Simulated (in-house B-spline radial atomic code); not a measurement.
## Excitations of At⁵⁺ by several methods

Full response, energies in eV; labels give the largest channel, * marks a mixed state, a dash one above the method's threshold, and an imaginary frequency an unstable closed-shell reference. Computed with an all-electron radial atomic-structure program (B-spline basis): linear response of the closed shell [Xe] 4f14 5d10 6s2 with each method's own kernel (bare exchange for TDHF, static screening on G0W0 levels for BSE, the adiabatic kernel for functionals); scalar-relativistic (spin-free one-electron X2C), finite nucleus, no spin-orbit coupling, no double excitations, S, P, D and F terms only; shells from n = 4 respond. Only terms of natural parity with L up to 3 were computed.

Spin-orbit coupling is strong here, so these LS terms don't match observed levels.

| method | 6s → 6p 3P | 6s → 6p 1P | 6s → 6d 3D | α (bohr³) |
| --- | --- | --- | --- | --- |
| TDHF | 13.042 | 17.318 | 33.16 | 6.469 |
| BSE on G0W0@HF | 14.684 | 18.535 | 35.61 | 5.867 |
| LDA VWN5 | 15.557 | 18.770 | 34.66 | 5.688 |
| PBE | 15.309 | 18.669 | 34.09 | 5.755 |
| PBE0 | 14.871 | 18.357 | 34.05 | 5.913 |
| B3LYP (VWN-RPA) | 14.978 | 18.477 | 33.93 | 5.829 |
| CAM-B3LYP | 14.820 | 18.341 | 33.98 | 5.87 |
| LC-wPBE | 14.645 | 18.146 | 34.24 | 5.955 |
| wB97X | 15.320 | 17.992 | 34.78 | 6.02 |
| HSE06 | 14.867 | 18.324 | 34.02 | 5.914 |
| BHandHLYP | 14.411 | 18.109 | 33.73 | 6.018 |
| BLYP | 15.240 | 18.706 | 33.83 | 5.713 |
| PBEsol | 15.286 | 18.670 | 34.28 | 5.761 |
| BP86 | 15.283 | 18.614 | 34.38 | 5.779 |
| LDA exchange-only | ? | ? | ? | ? |
| B97-1 | 15.511 | 18.426 | 34.65 | 5.88 |
| RPBE | ? | ? | ? | ? |
| OLYP | 15.050 | 18.730 | 33.78 | 5.767 |

What does LDA exchange-only give?

6s → 6p 3P: 14.933; 6s → 6p 1P: 18.643; 6s → 6d 3D: 33.74; α: 5.741 (eV, bohr³).

What does RPBE give?

6s → 6p 3P: 15.234; 6s → 6p 1P: 18.639; 6s → 6d 3D: 33.95; α: 5.788 (eV, bohr³).

Time and hardware: 18 timed runs behind this took 2.1 to 4.5 s of wall time each (median 3.3 s), on one thread of Intel Xeon Platinum 8559C (Emerald Rapids). The hosts were shared with other jobs.
